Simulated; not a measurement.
Calculated with an electronic-structure code (gas phase, PBE0-D4/def2-TZVP geometries, no zero-point term in ΔE). CCSD(T)/CBS is the MP2 limit (def2-TZVPP, def2-QZVPP) plus CCSD(T) − MP2 in def2-TZVPP, frozen cores. This one scheme is used for every species. DFT in def2-TZVPP. B3LYP here is the variant with VWN-RPA as its local correlation; programs differ in this. HSE06 is defined as in plane-wave codes. One conformer a species, not always the lowest.

`NB1[SiH2]S1` + CH₄ → `CB1[SiH2]S1` + NH₃  (formal exchange of groups at a B–N bond)

| level | ΔE (kJ/mol) | difference from CCSD(T)/CBS |
| --- | --- | --- |
| LDA (SPW92) | 111.2 | 10.7 |
| PBE-D4 | 105.0 | 4.5 |
| revPBE-D4 | 103.9 | 3.4 |
| BLYP-D4 | 109.4 | 8.9 |
| r2SCAN-D4 | 107.5 | 7.0 |
| B97M-V | 104.3 | 3.8 |
| PBE0-D4 | 105.3 | 4.8 |
| B3LYP-D4 | 109.8 | 9.3 |
| r2SCANh-D4 | 107.5 | 7.0 |
| r2SCAN0-D4 | 107.5 | 7.0 |
| HSE06-D4 | 105.3 | 4.8 |
| BHLYP-D4 | 110.7 | 10.2 |
| CAM-B3LYP-D4 | 111.6 | 11.1 |
| ωB97X-V | 105.8 | 5.3 |
| ωB97M-V | 105.8 | 5.3 |
| B2PLYP | 108.0 | 7.5 |
| PBE-QIDH | 105.0 | 4.5 |
| PBE | 105.4 | 4.9 |
| BLYP | 109.8 | 9.3 |
| r2SCAN | 107.7 | 7.2 |
| PBE0 | 105.7 | 5.2 |
| B3LYP | 110.3 | 9.8 |
| r2SCANh | 107.7 | 7.2 |
| r2SCAN0 | 107.8 | 7.3 |
| LC-ωPBE | 107.8 | 7.3 |
| RPA@PBE/def2-TZVPP | 99.2 | -1.3 |
| HF/def2-SVP | 120.8 | 20.3 |
| MP2/def2-SVP | 118.1 | 17.6 |
| CCSD/def2-SVP | 116.3 | 15.8 |
| CCSD(T)/def2-SVP | 115.6 | 15.1 |
| HF/def2-TZVPP | 110.9 | 10.4 |
| MP2/def2-TZVPP | 103.8 | 3.3 |
| SCS-MP2/def2-TZVPP | 104.6 | 4.1 |
| CCSD/def2-TZVPP | 102.8 | 2.3 |
| CCSD(T)/def2-TZVPP | 101.8 | 1.3 |
| HF/def2-QZVPP | 110.5 | 10.0 |
| SCS-MP2/def2-QZVPP | 104.0 | 3.5 |
| HF/CBS(def2) | 110.5 | 10.0 |
| MP2/CBS(def2) | 102.5 | 2.0 |
| CCSD/CBS(def2) | 101.5 | 1.0 |
| CCSD(T)/CBS | 100.5 | 0 |

Largest T1 diagnostic among the species: 0.015.

In def2-TZVPP, CCSD(T) changes the Hartree–Fock value by −9.1 kJ/mol (the triples alone add −1.0 kJ/mol) and MP2 changes it by −7.1 kJ/mol. At CCSD(T), def2-SVP lies +15.1 kJ/mol from the extrapolated value and def2-TZVPP +1.3 kJ/mol. Leaving LDA and LC-ωPBE aside and taking each functional with its dispersion term where it has one, the values spread over 7.7 kJ/mol, from revPBE-D4 to CAM-B3LYP-D4. LDA lies +5.7 kJ/mol from PBE without D4.

CCSD(T)/CBS has its own doubt, a few kJ/mol and more with outer-core shells, so smaller differences from it don't rank the levels.

Wall times of runs on species here (4 to 9 atoms): CCSD(T)/def2-SVP single point (4 runs), 0.2 to 11 s each on 2 to 4 threads; PBE0-D4/def2-TZVPP single point (4 runs), 0.25 to 9 s each on 2 to 4 threads; LC-wPBE/def2-TZVPP single point (3 runs), 0.75 to 8 s each on 2 to 4 threads; r2SCAN-D4/def2-TZVPP single point (4 runs), 0.6 to 16 s each on 2 to 4 threads; CCSD(T)/def2-QZVPP single point (2 runs), 4.8 to 10 s each on 2 threads; PBE0-D4/def2-TZVP vibrational analysis (4 runs), 1.7 s to 8.1 min each on 2 to 4 threads. They ran on AMD EPYC 7571 or AMD EPYC 7R13 (where recorded). Some hosts were shared, and the program was a development build.
